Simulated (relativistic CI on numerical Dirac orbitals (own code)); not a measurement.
Radial Dirac CI calculation of Yb.

Command:

```sh
python run_levels.py task.json out
```

Input:

```
atom Yb  Z=70  charge=0  electrons=70
nucleus A=174  rms_radius_fm=5.3108
hamiltonian dirac-coulomb  breit=on  qed=off  c_scale=1
orbitals kli  potential=per-configuration
slater_scale 1
correlation none
mixing on
grid step=0.0125 r_max=259.4
scf mixing=0.4 start=green max_iterations=150 tolerance=2e-08 node_fill=0.5
configurations
  [Xe] 4f14 6s2
  [Xe] 4f13 5d 6s2
end
```

Output:

```
SCF 1: [Xe] 4f14 6s2
 iter      energy (Ha)   residual   last orbital (Ha)
    1    -14052.065048   2.79e+00     -0.31825
    2    -13956.244424   5.03e+00     -0.19264
    3    -14066.040904   1.30e+00     -0.49207
    4    -14067.241176   8.64e-01     -0.49439
    5    -14067.361281   8.05e-01     -0.42905
    6    -14067.469858   5.32e-01     -0.38640
    7    -14067.487673   4.59e-01     -0.34235
    8    -14067.479803   1.14e-01     -0.24772
    9    -14067.489616   2.75e-01     -0.26816
   10    -14067.497017   4.21e-01     -0.31968
   11    -14067.420500   1.54e-01     -0.18510
   12    -14067.410087   1.72e-01     -0.18476
   13    -14067.392630   2.07e-01     -0.18413
   14    -14067.384372   2.20e-01     -0.18460
   15    -14067.383257   2.15e-01     -0.18842
   16    -14067.384813   2.16e-01     -0.18552
   17    -14067.385824   2.16e-01     -0.18424
   18    -14067.409363   5.59e-02     -0.32670
   19    -14067.456781   8.53e-02     -0.39939
   20    -14067.380220   3.78e-02     -0.40849
   21    -14067.393444   3.01e-02     -0.40564
   22    -14067.353185   4.36e-02     -0.40637
   23    -14067.374427   3.75e-02     -0.41631
   24    -14067.383284   3.43e-02     -0.41904
   25    -14067.313689   6.67e-02     -0.39521
   26    -14067.423277   2.48e-02     -0.41519
   27    -14067.415997   1.29e-02     -0.42059
   28    -14067.407573   1.94e-03     -0.42295
      ... 18 steps not shown
SCF 2: [Xe] 4f13 5d 6s2
 iter      energy (Ha)   residual   last orbital (Ha)
    1    -14054.849559   2.48e+00     -0.31825
    2    -14066.303543   5.10e-01     -0.19840
    3    -14067.368299   3.32e-01     -0.22483
    4    -14067.186604   2.42e-01     -0.24610
    5    -14067.416074   2.31e-02     -0.25497
    6    -14067.403771   6.61e-03     -0.25865
    7    -14067.411102   1.43e-02     -0.25898
    8    -14067.401865   1.50e-03     -0.25924
    9    -14067.400830   3.39e-04     -0.25923
   10    -14067.400664   5.22e-05     -0.25931
   11    -14067.400627   2.88e-06     -0.25931
   12    -14067.400628   1.10e-06     -0.25931
   13    -14067.400628   1.19e-08     -0.25931
orbital energies (Ha): 4d3/2 -6.9490  4d5/2 -6.6208  5s -2.2682  5p1/2 -1.4229  5p3/2 -1.2039  6s -0.4234  4f5/2 -0.3895  4f7/2 -0.3435
configuration averages (Ha): Dirac-Coulomb, Breit, QED
  4f14                        -14067.406651   14.087824    0.000000
  4f13 5d                     -14067.400628   14.090843    0.000000
levels: no., configuration, term, J, E (cm-1), weight
   1 4f13 5d                3P*  2                0.0  0.87
   2 4f13 5d                3H*  5             2513.4  0.53
   3 4f13 5d                3D*  3             4195.4  0.64
   4 4f13 5d                3H*  6             4240.2  1.00
   5 4f13 5d                3F*  4             5277.3  0.46
   6 4f13 5d                1D*  2             5395.2  0.55
   7 4f13 5d                3P*  1             6320.3  0.73
   8 4f13 5d                3F*  4             7139.7  0.45
   9 4f13 5d                1F*  3             7399.2  0.46
  10 4f13 5d                3G*  5             7716.8  0.87
  11 4f14                   1S   0             8188.8  1.00
  12 4f13 5d                3P*  0            13137.4  1.00
  13 4f13 5d                3H*  4            13691.7  0.85
  14 4f13 5d                1D*  2            15055.8  0.42
lowest total energy -14053.356138 Ha
end: converged
```

Against the reference input this run has: QED terms off, node fill of the KLI weights 0.5. The reference run ends at -14043.897823 Ha with Breit and QED terms.

With so few configurations and no correlation the model can put configurations in the wrong order; the tabulated ground configuration is [Xe] 4f14 6s2. Levels that differ in their count of f electrons can be misplaced by tens of thousands of cm⁻¹.

Run time about 0.38 s of CPU on one thread of Intel Xeon Platinum 8488C (shared host).
